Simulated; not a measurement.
Input:

Input:
```yaml
crystal:
  periodic: [false, false, false]
  atoms:
    - {symbol: Mg, position_ang: [-0.82865417, -0.64912844, -0.65147677]}
    - {symbol: Br, position_ang: [0.79155859, 0.60004001, 0.66196004]}
basis:
  gaussian:
    orbitals: def2-TZVP
hamiltonian:
  xc: b3lyp
  dispersion: d3bj
magnetization: {spin_polarized: true, initial_magnetization: 1}
relax: {f_tol: 0.002, max_steps: 150}
```

**Question.** What final total energy does it print?

**Answer.** -2774.33443 Eh (B3LYP-D3(BJ)/def2-TZVP). The basis has 80 functions.
